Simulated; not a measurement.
Reaction (redistribution): `C[O][Al]([NH2])[SiH3]` + `N[Si](F)(Cl)Cl` → `C[O][Al]([NH2])[NH2]` + `F[Si]([SiH3])(Cl)Cl`

Gas-phase electronic energies from the program, PBE0-D4/def2-TZVP geometries. CCSD(T)/CBS adds triple-zeta CCSD(T) − MP2 to the extrapolated MP2 energy (def2 sets, frozen cores). Functionals use def2-TZVPP. B3LYP here is the variant with VWN-RPA as its local correlation; programs differ in this. One conformer a species, not always the lowest.

```csv
level,ΔE (kJ/mol),difference from CCSD(T)/CBS
PBE-D4,2.8,1.9
r2SCAN-D4,2.7,1.8
PBE0-D4,5.3,4.4
B3LYP-D4,-1.4,-2.3
ωB97X-V,3.6,2.7
ωB97M-V,3.4,2.5
B2PLYP,0.5,-0.4
PBE,3.2,2.3
r2SCAN,2.7,1.8
PBE0,5.7,4.8
B3LYP,-0.7,-1.6
HF/def2-TZVPP,4.5,3.6
MP2/def2-TZVPP,2.0,1.1
SCS-MP2/def2-TZVPP,1.1,0.2
CCSD/def2-TZVPP,4.6,3.7
CCSD(T)/def2-TZVPP,4.8,3.9
HF/def2-QZVPP,3.4,2.5
MP2/def2-QZVPP,-0.6,-1.5
SCS-MP2/def2-QZVPP,-1.4,-2.3
HF/CBS(def2),3.2,2.3
MP2/CBS(def2),-1.9,-2.8
CCSD/CBS(def2),0.7,-0.2
CCSD(T)/CBS,0.9,0
```

Largest T1 diagnostic among the species: 0.013.

CCSD(T)/CBS has its own doubt, a few kJ/mol and more with outer-core shells, so smaller differences from it don't rank the levels.

Wall-clock times of runs on species here (7 to 13 atoms): PBE-D4/def2-TZVPP single point (4 runs), 1.1 to 3.3 s each; CCSD(T)/def2-TZVPP single point (4 runs), 19 s to 4.2 min each. They ran on 4 threads of Arm Neoverse V1 (where recorded). Some hosts were shared, so the times are rough. The program was a development build.
